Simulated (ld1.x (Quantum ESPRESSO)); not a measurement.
# Varying the TM semilocal potential for uranium

Base potential:

* Element: U
* Generator: ld1.x (Quantum ESPRESSO) 7.5
* Type: norm-conserving Troullier–Martins (semilocal form)
* Functional: PBE
* Relativity: scalar-relativistic
* Frozen core: [Xe] 4f14 5d10 6s2
* Valence charge: 12
* Reference configuration: 5f3 6p6 6d1 7s1 7p0 (charge +1)
* Partial waves: 7s (bound): rc 3.10 bohr; 6p (bound): rc 2.65 bohr; 5f (bound): rc 1.95 bohr; 6d (bound): rc 2.85 bohr
* Local potential: the d channel
* Core correction: none

Cutoffs, loose and tight: the cutoffs (Ry, on a coarse ladder) from which the occupation-weighted sum of valence levels, in a spherical-Bessel basis at the reference potential, stays within 10 and 1 mRy of its value at 400 Ry. They do not see the model core or the augmentation charge, which bear on the density cutoff. Test errors are all-electron minus pseudo excitation energies from the reference, over the configurations 5f3 6p6 6d1 7s2 7p0; 5f3 6p6 6d1 7s0 7p0; 5f3 6p6 6d0 7s0 7p0; 5f3 6p6 6d1.5 7s1.5 7p0; 5f3 6p6 6d1 7s1 7p1; 5f3 6p6 6d1 7s1.5 7p0; 5f3 6p6 6d2 7s1 7p0. A dash means not determined; rows that change the core or the reference have their own tests. The largest error is taken over the tests solved by every variant that gives reliable tests at all: 5f3 6p6 6d0 7s0 7p0; 5f3 6p6 6d1 7s0 7p0; 5f3 6p6 6d1 7s1.5 7p0; 5f3 6p6 6d1 7s2 7p0; 5f3 6p6 6d1.5 7s1.5 7p0; 5f3 6p6 6d2 7s1 7p0.

A true bound ghost makes a file unfit for plane-wave use even where its test errors are small: the radial tests pick states by their node count and pass the ghost by. Where a test does run into it, the solver fails or the error is huge.

In the semilocal form every listed channel keeps its own potential, so the choice of the local channel does not act on these tests. It acts once the file is put into the separable form.

A semilocal file is local in each channel, so a ghost entry of none says nothing of the separable form that plane-wave codes build from it.

On the changes marked as counting shells twice: ld1.x takes every shell without a wave as core, so the model core holds the marked electrons as well and exchange and correlation see them twice. This cancels in the reference configuration, but the file is broken for other ones, and its errors say nothing about a proper core correction.

| change | outcome | cutoff, loose | cutoff, tight | bound ghosts | largest test error (meV) |
| --- | --- | --- | --- | --- | --- |
| base | generated | 80 Ry | 90 Ry | none | +26 |
| all radii scaled by about 1.27 (s 3.94, p 3.38, d 3.62, f 2.48 bohr) | generated | 55 Ry | 70 Ry | p | +27 |
| form changed from semilocal to separable (Kleinman–Bylander), still TM; local potential the p channel | generated | 80 Ry | 90 Ry | s | +27 |
| wave 6p (bound): rc 2.65 bohr becomes 6p (bound): rc 2.92 bohr | generated | 80 Ry | 90 Ry | none | +29 |
| wave 5f (bound): rc 1.95 bohr becomes 5f (bound): rc 2.22 bohr | generated | 70 Ry | 80 Ry | none | +27 |
| wave 7s (bound): rc 3.10 bohr becomes 7s (bound): rc 2.24 bohr | generated | 80 Ry | 90 Ry | s | no test is counted, since the test run did not reproduce the reference configuration |
| reference 5f2.5 6p6 6d1.5 7s2 7p0 | generated | 80 Ry | 90 Ry | none | -111 over the solved tests; 2 of 7 tests not solved or not reliable |
| core [Xe] 4f14 5d10, valence charge 14; reference 5f3 6s2 6p6 6d1 7s2 7p0; waves now 6s (bound): rc 1.60 bohr; 6p (bound): rc 1.80 bohr; 5f (bound): rc 1.75 bohr; 6d (bound): rc 4.20 bohr; core correction a·sin(br)/r model core, default radius (core density twice the valence density) (7s counted twice) | generated | 90 Ry | 100 Ry | none | -1361 over the solved tests; 2 of 7 tests not solved or not reliable |
| local potential the s channel | generated | 80 Ry | 90 Ry | none | +26 |
| wave 6d (bound): rc 2.85 bohr becomes 6d (bound): rc 3.78 bohr | generated | 80 Ry | 90 Ry | none | +27 |

(1) What comes out with this change to the base: functional LDA (PZ)?

(2) What comes out with this change to the base: core correction a·sin(br)/r model core inside 2.38 bohr?

Answers

(1) outcome: generated; cutoff, loose: 80 Ry; cutoff, tight: 90 Ry; bound ghosts: none; largest test error (meV): -8.0.

(2) outcome: generated; cutoff, loose: 80 Ry; cutoff, tight: 90 Ry; bound ghosts: none; largest test error (meV): -15.

Timing: 12 timed runs behind this needed 2.1 to 6.8 s of wall time each (median 3.8 s), on one thread (processor not recorded).
